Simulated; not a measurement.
All-electron atom: F2+ in [He] 2s1 2p4 (not the ground configuration). Calculated with a radial shooting solver on a logarithmic mesh with Libxc functionals: non-relativistic Kohn-Sham, HCTH/407, spin-unpolarised, spherical densities, point nucleus.

Normalised radial functions P(r) = r R(r), r in bohr:

```
   r/bohr * 1s, o 2s, + 2p (the largest magnitude, 2.13, reaches the edge; | marks zero, & curves that meet)
  0.01134                             + o    *
  0.01537                             + o      *
  0.02083                             +  o       *
  0.02824                             +   o         *
  0.03827                             +   o             *
  0.05186                             |+   o               *
  0.07029                             |+    o                  *
  0.09526                             | +   o                    *
   0.1291                             |  +  o                    *
    0.175                             |   o+                   *
   0.2371                             o      +            *
   0.3214                         o   |        +   *
   0.4356                    o        |      *   +
   0.5903                o            |  *         +
      0.8               o             |*          +
    1.084                  o          *         +
    1.481                      o      *      +
    2.007                          o  *  +
    2.721                            o*+
```

1s: eigenvalue -708.69 eV, 0 radial nodes, <r> = 0.176 bohr, 90 % of the charge inside 0.316 bohr. 2s: eigenvalue -68.280 eV, 1 radial node at r = 0.243 bohr, <r> = 0.919 bohr, 90 % of the charge inside 1.44 bohr. 2p: eigenvalue -49.206 eV, 0 radial nodes, <r> = 0.899 bohr, 90 % of the charge inside 1.50 bohr.

Timing: the calculation behind this took 0.03 s of wall time on one thread (processor not recorded).
